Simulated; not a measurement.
Reactions of `CCCO[SiH3]`.

Gas-phase electronic energies from the program, PBE0-D4/def2-TZVP geometries. CCSD(T)/CBS is the MP2 limit (def2-TZVPP, def2-QZVPP) plus CCSD(T) − MP2 in def2-TZVPP, frozen cores. This one scheme is used for every species, atoms too. Functionals use def2-TZVPP. Open shells (•) are unrestricted, without spin–orbit coupling. Spin–orbit coupling would lower the free atoms: a little for C, O, Si. def2 core potentials past Kr. Bonds to Ga, Sn are less sure, by a few kJ/mol each and by 10 to 20 or more in all where they break to atoms, as the def2 sets lack core-valence functions. Scalar relativity is left out up to krypton. Each species was taken in one conformer, which may not be the lowest.

```csv
reaction,PBE-D4 (kJ/mol),ωB97M-V (kJ/mol),HF/CBS(def2) (kJ/mol),r2SCAN-D4 (kJ/mol)
`CCCO[SiH3]` + CH₃NH₂ → `CCCNC` + silanol,-19,-18,-6,-17
`CCCO[SiH3]` + `O[SiH2][SiH](O)F` → `CO[SiH2][SiH](O)F` + `CCO[SiH3]`,53,55,40,54
`CCCO[SiH3]` → 3 C• + 10 H• + O• + Si•,5639,5600,4219,5590
`CCCO[SiH3]` + `[OH][Ga]([F])[F]` → `[F][Ga]([F])[O][SiH3]` + `CCCO`,-2,-6,-17,-5
`CCCO[SiH3]` + `CCB(O)S` → `CCB(S)O[SiH3]` + `CCCO`,4,4,2,4
`CCCO[SiH3]` + `O[Si](F)(Cl)O[SiH3]` → `F[Si](Cl)(O[SiH3])O[SiH3]` + `CCCO`,-15,-17,-25,-17
`CCCO[SiH3]` → `CCCO` + `[SiH2]`,316,319,323,343
`CCCO[SiH3]` + `[NH2][Sn][OH]` → `[NH2][Sn][O][SiH3]` + `CCCO`,-19,-20,-25,-20
`CCCO[SiH3]` + `OC(O)F` → `CCOC(O)F` + `CO[SiH3]`,45,46,43,46
`CCCO[SiH3]` → `CCO[SiH3]` + `[CH2]` (triplet),440,437,289,411
```

(1) Give the CCSD(T)/CBS values in the same order. (An estimate is asked.)

Largest T1 diagnostic: 0.017, for `[NH2][Sn][OH]`.

Results:

(1) The program gave: -20, 57, 5595, -8, 2, -19, 324, -22, 50, 436 kJ/mol.

Wall times of runs on species here (3 to 16 atoms): PBE-D4/def2-TZVPP single point (21 runs), 0.3 to 12 s each on 2 to 4 threads, plus one NVIDIA H100 GPU for 5 of the runs; PBE0-D4/def2-TZVP vibrational analysis (15 runs), 0.9 s to 3 min each on 2 to 4 threads. They ran on various AMD EPYC, Arm Neoverse and Intel Xeon processors (where recorded). Some hosts and some GPUs were shared, so the times are rough. The program was a development build.
